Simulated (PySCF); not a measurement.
gold atom (Au), doublet (core potentials on Au).

PySCF was given this input:
```python
from pyscf import gto, scf

mol = gto.M(
    atom='''
Au    0.000000    0.000000    0.000000
''',
    basis='def2-qzvp',
    ecp={'Au': 'def2-qzvp'},
    charge=0,
    spin=1,
    verbose=4,
)

mf = scf.UHF(mol)
mf = mf.density_fit(auxbasis='def2-universal-jkfit')
mf.kernel()
mf.analyze()
```

Q: What number of basis functions does DF-HF/def2-QZVP give?

A: 72

Q: What is the computed HOMO energy (DF-HF/def2-QZVP)?

A: -7.95 eV

These values belong to the state on which the SCF converged, which isn't shown to be the lowest.
